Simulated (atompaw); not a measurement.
Cl: PAW (atompaw) pseudisation with PBE, scalar-relativistic reference atom.

atompaw 4.2.0.5 was run on this input:

```
Cl 17
GGA-PBE scalarrelativistic loggrid 1500 logderivrange -5 5 251
3 3 0 0 0 0
3 1 3
0 0 0
c
c
v
c
v
1
1.45 1.35 1.00 1.40
y
0.7
n
y
-1.95
n
modrrkj vanderbiltortho sinc
bessel
1.15
1.45
1.45
1.45
PWSCFOUT
UPFDX 0.0125d0 UPFXMIN -7.d0 UPFZMESH 17.d0
END
```

Command:

```bash
atompaw < Cl.input > Cl.log
```

Resulting log (summary file):

```
[... start of the log left out ...]
   3  1      3.0000000E+00 -2.3287904E+00

 Total energy
   Total                    :     -919.97652563183135
   Valence                  :      -76.33580283142889

 PAW parameters:
       lmax =            1
         rc =    1.4533374138829673
        irc =         1001
   rc_shape =    1.3519559918365625
    rc_vloc =    1.0042656855377681
    rc_core =    1.4073731453271225
   Vloc: truncated form - Vps(r)=A.sin(qr)/r for r<rc
   Projector type: modified RKKJ projectors + Vanderbilt ortho.
   Sinc^2 compensation charge shape zeroed at   1.3520E+00

 Number of basis functions     4
 No.   n  nodes  l      Energy         Cp coeff         Occ
  1    3    2    0   -0.3301326E+01 -0.5873292E+00  0.2000000E+01
  2  999    3    0    0.7000000E+00  0.1249349E-01  0.0000000E+00
  3    3    1    1   -0.2328790E+01 -0.1376585E+01  0.3000000E+01
  4  999    2    1   -0.1950000E+01  0.1531349E+00  0.0000000E+00

 Eigenvalues of overlap operator (in the basis of projectors):
    1       -5.76219830E-02
    2       -3.28889443E-02
    3        9.90820301E-01
    4        3.07080285E+00

The overlap operator has at least one negative eigenvalue!
It might be not positive definite...
Program is stopping.
This probably means that your projectors are too similar
or that your PAW basis is incomplete.
Advice: try to change your input parameters (f.i. : reference energies).
```

The run stopped because the overlap operator built from these waves and projectors is not positive definite.

The run took about 0.36 s on one core of a shared server CPU.
